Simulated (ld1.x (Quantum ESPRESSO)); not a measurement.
**Cutoff test, Zn (Z = 30), RRKJ**

- Element: zinc (Zn)
- Generator: ld1.x (Quantum ESPRESSO) 7.5
- Type: norm-conserving RRKJ (Kleinman–Bylander form)
- Functional: LDA (PZ)
- Relativity: scalar-relativistic
- Frozen core: [Ar]
- Valence charge: 12
- Reference configuration: 3d10 4s0.5 4p0 (charge +1.5)
- Partial waves: 4s (bound): rc 1.65 bohr; 3d (bound): rc 1.15 bohr; 4p (bound, empty): rc 1.90 bohr
- Local potential: the p channel
- Core correction: none

The pseudo-atom Hamiltonian at the reference potential is diagonalised in spherical Bessel functions j_l(qr) that vanish at 20 bohr, with q² up to the cutoff. All-electron valence levels (Ry): 4s -1.3785, 3d -1.8760, 4p -0.8688.

Task: How do the lowest levels (Ry) of each channel move with the cutoff, and are there ghosts?

Result:

| cutoff (Ry) | s #1 | s #2 | d #1 | d #2 | p #1 | p #2 | f #1 | f #2 | Σ f·Δε (mRy) |
| --- | --- | --- | --- | --- | --- | --- | --- | --- | --- |
| 8 | -4.5842 | -1.3346 | -0.3730 | -0.1702 | -0.8649 | -0.2991 | -0.1482 | -0.0491 | 15052.3 |
| 21 | -8.8806 | -1.3782 | -0.3750 | -0.1710 | -0.8683 | -0.2999 | -0.1482 | -0.0491 | 15010.4 |
| 45 | -8.9812 | -1.3785 | -0.4107 | -0.1847 | -0.8687 | -0.2999 | -0.1482 | -0.0491 | 14653.5 |
| 80 | -8.9876 | -1.3786 | -1.4925 | -0.3219 | -0.8688 | -0.2999 | -0.1482 | -0.0491 | 3835.2 |
| 140 | -8.9890 | -1.3786 | -1.8752 | -0.3296 | -0.8688 | -0.2999 | -0.1482 | -0.0491 | 8.3 |
| 260 | -8.9893 | -1.3786 | -1.8760 | -0.3296 | -0.8688 | -0.2999 | -0.1482 | -0.0491 | 0.3 |
| 400 | -8.9894 | -1.3786 | -1.8760 | -0.3296 | -0.8688 | -0.2999 | -0.1482 | -0.0491 | 0.0 |

Result: ghost state, extra bound levels that the all-electron valence spectrum of the same l lacks: s at -122.3 eV (a true bound ghost makes a file unfit for plane-wave use); 10 mRy is reached at 140 Ry and 1 mRy at 200 Ry.

Its largest configuration-test error is -2068 meV.

The calculation behind this needed 1.3 s on one thread (processor not recorded).
